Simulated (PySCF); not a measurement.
This PySCF input asks for the NMR shieldings of `InChI=1S/C4H9B2GeN/c1-2-4-5-7-3-8-6-4/h1,4-6,8H,3,7H2/t4-/m1/s1`; the geometry comes from GFN2-xTB.

```python
import basis_set_exchange as bse
import numpy as np
from pyscf import gto, dft
from pyscf.prop import nmr

atoms = """
C     3.547049   -1.023928    0.027484
C     2.411773   -0.641641    0.024439
C     1.053595   -0.157907    0.021733
B    -0.016573   -1.283628    0.506985
N    -1.364063   -1.063272    0.341440
C    -1.987898    0.132274   -0.208721
Ge   -1.120878    1.759612    0.591684
B     0.728738    1.046765    0.935593
H     4.540454   -1.360053    0.030715
H     0.745619    0.026455   -1.016366
H     0.349950   -2.295319    0.969623
H    -2.024908   -1.790317    0.570553
H    -1.866544    0.142527   -1.299355
H    -3.060680    0.103662   -0.014442
H    -1.376675    2.871715   -0.399975
H    -2.000805    2.177048    1.748894
H     1.434848    1.368036    1.809270
"""
names = dict.fromkeys(["C", "B", "N", "Ge", "H"], "pcSseg-1")
basis = {el: gto.basis.parse(bse.get_basis(n, elements=[el], fmt="nwchem")) for el, n in names.items()}
mol = gto.M(atom=atoms, basis=basis, charge=0, verbose=0)
mf = dft.RKS(mol, xc="PBE0")
mf.grids.level = 2
mf.grids.alignment = dft.numint.BLKSIZE   # the property module wants whole blocks of grid points
mf.conv_tol = 1e-9
mf.kernel()

calc = nmr.RKS(mf)   # GIAO
C = mf.mo_coeff
Co = C[:, mf.mo_occ > 0]
resp = mf.gen_response(singlet=True, hermi=2)
def vind(x):   # induced exchange potential for any number of trial vectors
    d = np.einsum("pi,xij,qj->xpq", C, 2 * x.reshape(-1, C.shape[1], Co.shape[1]), Co, optimize=True)
    return np.einsum("xpq,pi,qj->xij", resp(d - d.transpose(0, 2, 1)), C, Co, optimize=True).ravel()
mo1, _ = nmr.rhf.solve_mo1(calc, with_cphf=vind)
sigma = calc.kernel(mo1)
for i, s in enumerate(sigma):   # ppm
    print("%2d %-2s %9.2f" % (i, mol.atom_pure_symbol(i), np.trace(s) / 3))
```

Question: What does it print?

Answer: 
```
 0 C     113.71
 1 C      93.94
 2 C     134.91
 3 B      62.16
 4 N     122.61
 5 C     152.36
 6 Ge   1587.54
 7 B      -2.48
 8 H      30.01
 9 H      27.53
10 H      26.97
11 H      26.49
12 H      28.15
13 H      28.60
14 H      27.75
15 H      27.87
16 H      22.14
```

These numbers come from an equivalent density-fitted implementation of the same equations, which agrees with the script to about 0.01 ppm for H and up to a few tenths of a ppm for heavy atoms, so last digits may differ.

Relativistic effects, spin–orbit coupling among them, are left out; they matter for Ge and for the light atoms bonded to it.

Size and cost of the density-fitted run: 205 basis functions, 73 s wall time on 1 thread of an Arm Neoverse N1, shared host; peak memory 0.94 GiB.
